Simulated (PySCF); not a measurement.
PySCF input:

```python
from pyscf import gto, scf, dft

mol = gto.M(
    atom='''
    B    -0.00000000   -0.00000000   -0.83561304
    N     0.00000000    0.00000000    0.39812868
    H     0.00000000    0.00000000    1.39116444
    ''',
    basis='def2-tzvpd',
    charge=-1,
    spin=0,
    verbose=4,
)

mf = dft.RKS(mol, xc='m062x').density_fit(auxbasis='def2-universal-jkfit')
mf.grids.level = 4
mf.conv_tol = 1e-9
mf.max_cycle = 100
mf.max_memory = 1500
mf.kernel()
if not mf.converged:
    mf = mf.newton()
    mf.kernel(mf.make_rdm1())
mf.analyze()
```

Task: What final total energy does it print?

Result: -80.17761 Eh (M06-2X/def2-TZVPD).
